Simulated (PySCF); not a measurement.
Trends in electronic spectra. The calculation used TDDFT PBE0/def2-SVPD, vertical, gas phase, core orbitals frozen in the response (PySCF). Geometries: PBE0-D3(BJ)/def2-SVP; one conformer of each isolated species. Triplets are in the Tamm–Dancoff approximation. Relativistic effects are left out although some hold elements past zinc.

**Question.** Rank by computed HOMO–LUMO gap, lowest first.
A. `C=[CH][Ge]([CH3])([CH3])[CH3]`
B. `C[CH2][GaH2-][O+](C)C`
C. `Clc1ccns1`
D. `CS[SiH2]n1ccnc1`
E. `Cc1ccc2cccc3c2c1CC3`

**Answer.** E (4.89 eV), C (6.35 eV), D (6.58 eV), B (6.97 eV), A (7.31 eV).

```json
{"SMILES": "Cc1ccc2cccc3c2c1CC3", "gap (eV)": "4.89", "HOMO (eV)": "-5.86", "T1 (eV)": "2.87", "first f ≥ 0.01 (nm)": "293", "f (S1)": "0.079", "S1 (eV)": "4.23", "S1 mainly": "H→L (91%)"}
{"SMILES": "Clc1ccns1", "gap (eV)": "6.35", "HOMO (eV)": "-7.78", "T1 (eV)": "3.82", "first f ≥ 0.01 (nm)": "220", "f (S1)": "0.002", "S1 (eV)": "5.51", "S1 mainly": "H-2→L (97%)"}
{"SMILES": "CS[SiH2]n1ccnc1", "gap (eV)": "6.58", "HOMO (eV)": "-6.80", "T1 (eV)": "–", "first f ≥ 0.01 (nm)": "218", "f (S1)": "0.013", "S1 (eV)": "5.69", "S1 mainly": "H→L (88%)"}
{"SMILES": "C[CH2][GaH2-][O+](C)C", "gap (eV)": "6.97", "HOMO (eV)": "-6.76", "T1 (eV)": "–", "first f ≥ 0.01 (nm)": "214", "f (S1)": "0.013", "S1 (eV)": "5.80", "S1 mainly": "H→L (65%)"}
{"SMILES": "C=[CH][Ge]([CH3])([CH3])[CH3]", "gap (eV)": "7.31", "HOMO (eV)": "-7.50", "T1 (eV)": "4.15", "first f ≥ 0.01 (nm)": "186", "f (S1)": "0.005", "S1 (eV)": "6.26", "S1 mainly": "H-1→L (94%)"}
```

H and L stand for HOMO and LUMO; a dash means that no computed state gives the value.

- `Cc1ccc2cccc3c2c1CC3`: Löwdin shares by element: HOMO carbon 49% or more (atoms not listed hold the other 51%); LUMO carbon 46% or more (atoms not listed hold the other 54%).
- `Clc1ccns1`: Löwdin shares by element: HOMO carbon 34% or more, chlorine 25%, nitrogen 23% (atoms not listed hold the other 18%); LUMO carbon 36% or more, sulfur 23%, nitrogen 20% (atoms not listed hold the other 21%).
- `CS[SiH2]n1ccnc1`: Löwdin shares by element: HOMO carbon 74% or more, nitrogen 10% or more (atoms not listed hold the other 17%); LUMO sulfur 22%, silicon 21%, carbon 9% or more, nitrogen 8% or more (atoms not listed hold the other 39%).
- `C[CH2][GaH2-][O+](C)C`: Löwdin shares by element: HOMO carbon 46% or more, gallium 22%, hydrogen 9% or more (atoms not listed hold the other 23%); LUMO carbon 27% or more, gallium 19%, oxygen 5% (atoms not listed hold the other 49%).
- `C=[CH][Ge]([CH3])([CH3])[CH3]`: Löwdin shares by element: HOMO carbon 69% or more, germanium 8% (atoms not listed hold the other 23%); LUMO carbon 69% or more, germanium 8%, hydrogen 5% or more (atoms not listed hold the other 18%).

Run times: 5 timed runs behind this (TDDFT PBE0/def2-SVPD; inputs of 8 to 25 atoms) took 37 s to 2.8 min of wall time each (median 77 s), on 1 to 2 threads of Arm Neoverse N1 or Intel Xeon at 2.7 GHz (where recorded). Some hosts were shared, so the times are rough.
